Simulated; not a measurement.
PBE against PBE0 for SnH2(SiH3)2, multiplicity 1. Each level is taken at its own relaxed geometries (where no basis is named, def2-TZVP with def2 ECPs; correlated levels with the program's default frozen cores; DFT functionals carry a dispersion term only where D3 is named).

The structure compared is the lowest at PBE0 among those that both levels reach and that pass the checks made (modes over 15 cm⁻¹, clear bonding, no singlet with degenerate open orbitals and, where defined, T1 under 0.022 for singlets or 0.03 for open shells and <S²> within 0.1 of the pure value). Its geometry at PBE:

```xyz
11

Sn    -0.5073    -0.8787     0.0000
H     -0.9559    -1.8087     1.3824
H     -1.0884    -1.7322    -1.3824
Si     2.0661    -0.7092    -0.1185
H      2.5914    -0.0039     1.0921
H      2.6842    -2.0703    -0.1851
H      2.4755     0.0622    -1.3333
Si    -1.6473     1.4347     0.1185
H     -1.2991     2.2422    -1.0921
H     -3.1351     1.2894     0.1851
H     -1.1839     2.1750     1.3333
```
Charge 0, spin multiplicity 1.

```json
[
 {"quantity": "Cs saddle (mode on H atoms) above the C2v minimum (kcal/mol)", "PBE": "0.5", "PBE0": "(withheld)", "MP2": "0.6"},
 {"quantity": "mean Si–H bond (Å)", "PBE": "1.496", "PBE0": "(withheld)", "MP2": "1.479"},
 {"quantity": "mean Si–Sn bond (Å)", "PBE": "2.582", "PBE0": "(withheld)", "MP2": "2.547"},
 {"quantity": "mean Sn–H bond (Å)", "PBE": "1.725", "PBE0": "(withheld)", "MP2": "1.692"},
 {"quantity": "highest mode (cm⁻¹)", "PBE": "2171", "PBE0": "(withheld)", "MP2": "2294"},
 {"quantity": "harmonic zero-point energy (kcal/mol)", "PBE": "37.91", "PBE0": "(withheld)", "MP2": "40.62"}
]
```

### Question
Estimate the withheld PBE0 values from the levels shown.

### Answer

- Cs saddle (mode on H atoms) above the C2v minimum (kcal/mol), PBE0: 0.5
- mean Si–H bond (Å), PBE0: 1.487
- mean Si–Sn bond (Å), PBE0: 2.566
- mean Sn–H bond (Å), PBE0: 1.711
- highest mode (cm⁻¹), PBE0: 2230
- harmonic zero-point energy (kcal/mol), PBE0: 39.23

PBE − PBE0: Cs saddle (mode on H atoms) above the C2v minimum (kcal/mol) 0.0; mean Si–H bond (Å) +0.009; mean Si–Sn bond (Å) +0.016; mean Sn–H bond (Å) +0.014; highest mode (cm⁻¹) -59; harmonic zero-point energy (kcal/mol) -1.32.

Energy differences are electronic, without zero-point terms. The ab initio and DFT runs are restricted. MP2 started from a stationary point reached with PBE0/def2-TZVP with def2 ECPs. Only some starts were tried; other isomers or loose complexes may lie lower. Modes are matched by rank, not by symmetry. 

PBE0 is itself an approximate functional, so these are differences between two approximations. Differences are taken before rounding.
Bonds are judged by distance (1.2 times the sum of covalent radii, 1.32 for bridging hydrogen, 1.5 where pieces are held stiffly; atoms across a flat four-ring of two O, N, S or halogen bridges, and doubly bridged s-block atoms, are not joined).
